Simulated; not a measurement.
One start relaxed at several levels (unnamed code in def2-TZVP with def2 ECPs; correlated levels with the program's default frozen cores; PBE unrestricted, r2SCAN unrestricted, B3LYP (VWN5) unrestricted, PBE0 unrestricted, CCSD(T) unrestricted): InH, multiplicity 1.

```xyz
2

In     0.5369     0.1836    -0.7836
H     -0.5369    -0.1836     0.7836
```
Charge 0, spin multiplicity 1.

CCSD(T) started from a stationary point reached with PBE0/def2-TZVP with def2 ECPs. Bonds are judged by distance (1.2 times the sum of covalent radii, 1.32 for bridging hydrogen, 1.5 where pieces are held stiffly; atoms across a flat four-ring of two O, N, S or halogen bridges, and doubly bridged s-block atoms, are not joined).

| level | first stationary point | lowering from it (kcal/mol) | final structure | point group | In–H bonds (Å) | lowest mode (cm⁻¹) | rough cost (core-s, shared machine) |
|---|---|---|---|---|---|---|---|
| PBE | minimum | 0.0 | same bonds | C∞v | 1.872 | 1395 | 20 |
| r2SCAN | minimum | 0.0 | same bonds | C∞v | 1.847 | 1461 | 20 |
| B3LYP (VWN5) | minimum | 0.0 | same bonds | C∞v | 1.862 | 1430 | 20 |
| PBE0 | minimum | 0.0 | same bonds | C∞v | 1.850 | 1462 | 30 |
| CCSD(T) | minimum | 0.0 | same bonds | C∞v | ? | ? | 200 (from a pre-relaxed start) |

Question: Estimate the withheld CCSD(T) entries.

Answer: 
- CCSD(T), In–H bonds (Å): 1.835
- CCSD(T), lowest mode (cm⁻¹): 1513

No other multiplicity that converged ends lower. Spin–orbit coupling is left out, which matters for heavy atoms.
PBE, r2SCAN, B3LYP (VWN5), PBE0: At the end point <S²> = 0.00.
CCSD(T): At the end point <S²> of the reference = 0.00.
CCSD(T): Frozen orbitals beyond the core potentials: 4.
